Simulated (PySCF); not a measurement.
A PySCF script (with the pyscf-properties extension) for the NMR shieldings of SMILES [H][Ga]([H])([H])<-[N](C)(C)CC, C4H14GaN, on a PBE0-D3(BJ)/def2-SVP geometry:

```python
import basis_set_exchange as bse
import numpy as np
from pyscf import gto, dft
from pyscf.prop import nmr

atoms = """
Ga    0.464043   -0.081332   -2.012806
N     0.402407   -0.065280    0.146772
C     1.459028   -0.978902    0.588539
C     0.693602    1.293238    0.608396
C    -0.895087   -0.560366    0.650667
C    -2.104913    0.249559    0.235548
H     1.494973   -1.034316    1.692012
H     2.429037   -0.633294    0.209256
H     1.267759   -1.983288    0.185391
H    -0.058911    1.993414    0.226440
H     0.709408    1.341222    1.712950
H     1.673710    1.602156    0.220278
H    -0.997848   -1.589963    0.275539
H    -0.836265   -0.620410    1.755811
H    -3.010536   -0.245248    0.615148
H    -2.185953    0.319380   -0.858550
H    -2.093025    1.269612    0.646013
H     2.035378    0.055805   -2.182364
H    -0.404370    1.194638   -2.367885
H    -0.180028   -1.512486   -2.247805
"""
names = {"Ga": "pcSseg-2", "N": "pcSseg-1", "C": "pcSseg-1", "H": "pcSseg-1"}
basis = {el: gto.basis.parse(bse.get_basis(n, elements=[el], fmt="nwchem")) for el, n in names.items()}
mol = gto.M(atom=atoms, basis=basis, charge=0, verbose=0)
mf = dft.RKS(mol, xc="PBE0")
mf.grids.level = 2
mf.grids.alignment = dft.numint.BLKSIZE   # the property module wants whole blocks of grid points
mf.conv_tol = 1e-9
mf.kernel()

calc = nmr.RKS(mf)   # GIAO
C = mf.mo_coeff
Co = C[:, mf.mo_occ > 0]
resp = mf.gen_response(singlet=True, hermi=2)
def vind(x):   # induced exchange potential for any number of trial vectors
    d = np.einsum("pi,xij,qj->xpq", C, 2 * x.reshape(-1, C.shape[1], Co.shape[1]), Co, optimize=True)
    return np.einsum("xpq,pi,qj->xij", resp(d - d.transpose(0, 2, 1)), C, Co, optimize=True).ravel()
mo1, _ = nmr.rhf.solve_mo1(calc, with_cphf=vind)
sigma = calc.kernel(mo1)
for i, s in enumerate(sigma):   # ppm
    print("%2d %-2s %9.2f" % (i, mol.atom_pure_symbol(i), np.trace(s) / 3))
```

Question: What does it print?

Answer: 
```
 0 Ga   1477.23
 1 N     211.74
 2 C     133.66
 3 C     140.73
 4 C     126.68
 5 C     170.64
 6 H      29.54
 7 H      28.45
 8 H      28.62
 9 H      28.32
10 H      29.91
11 H      28.77
12 H      28.46
13 H      29.41
14 H      30.25
15 H      29.33
16 H      30.07
17 H      27.03
18 H      26.75
19 H      27.00
```

These numbers come from an equivalent density-fitted implementation of the same equations, which agrees with the script to about 0.01 ppm for H and up to a few tenths of a ppm for heavy atoms, so last digits may differ.

Question: Turn these shieldings into chemical shifts. Chemical shifts δ = σref − σ; $^{71}$Ga (σ = 1817.03 ppm) against [Ga(H2O)6]3+; NH3 for $^{15}$N (σ = 265.67 ppm); $^{13}$C (σ = 184.41 ppm), $^{1}$H (σ = 31.27 ppm) vs TMS, all at this level.

Answer: Averaging equivalent atoms: Ga 0: 340; N 1: 53.9; C 4: 57.7; C 2/3: 47.2; C 5: 13.8; H 17/18/19: 4.34; H 6/7/8/9/10/11: 2.33; H 12/13: 2.33; H 14/15/16: 1.38 ppm. Experimental scales use liquid or dissolved standards, which lie at an offset from isolated NH3 (liquid NH3: subtract about 20 ppm).

Relativistic effects, spin–orbit coupling among them, are left out; they matter for Ga and for the light atoms bonded to it. The averaged H atoms aren't alike in the static structure (σ from 28 to 30 ppm); the average presumes fast exchange among these sites.

Size and cost of the density-fitted run: 218 basis functions, 2.4 min wall time on 1 thread of an Intel Xeon, shared host; peak memory 1.1 GiB.
